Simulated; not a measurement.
Relaxation path of C2H5AlO (intended: SMILES [CH3][AlH][CH]=O) (flat 2D drawing with 0.05 A of noise). Level of theory: B3LYP (VWN5)/def2-TZVP, restricted.

SMILES: [AlH]([CH]=O)[CH3]
```xyz
9

C     -1.4544    -0.2186    -0.0233
Al     0.0519     0.4395     0.0654
C      1.5838    -0.3242     0.0355
O      3.1095     0.5559    -0.0106
H     -1.8922     0.7521     0.0098
H     -0.8411    -1.2548    -0.0559
H     -2.4283    -0.6507     0.0383
H      0.2242     2.0676    -0.0579
H      1.6465    -1.3668    -0.0013
```
Charge 0, spin multiplicity 1.

Energy above the end point at the optimiser's evaluations (trial steps that it rejected included):

```
evaluation | kcal/mol
        1 | ############################## 213.06
        5 | ##### 31.98
       10 | # 7.24
       14 | # 6.06
       19 | # 6.05
       23 | # 6.05
       28 | # 6.05
       32 | # 6.06
       36 | # 6.05
       41 | # 6.05
       45 | # 6.05
       50 | # 6.04
       54 | # 6.05
       58 | # 6.03
       63 | # 6.01
       67 | # 6.21
       72 | # 5.57
       76 | # 4.17
       81 |  0.03
       85 |  0.00
```

Distances along the way (Å):

```
evaluation  Al2–O4
----------  ------
1             3.06
17            2.84
34            2.84
51            2.84
68            2.75
85            1.97
```

Outcome: it rearranges (formed Al2–O4); minimum (C1). On the way the run lingered on a plateau about 6.05 kcal/mol above its end. The intended structure (SMILES [CH3][AlH][CH]=O) lies 6.10 kcal/mol higher at this level when relaxed from a Cs force-field geometry; it stays Cs and has two small imaginary modes (31i and 19i cm⁻¹), so it is not a confirmed minimum.
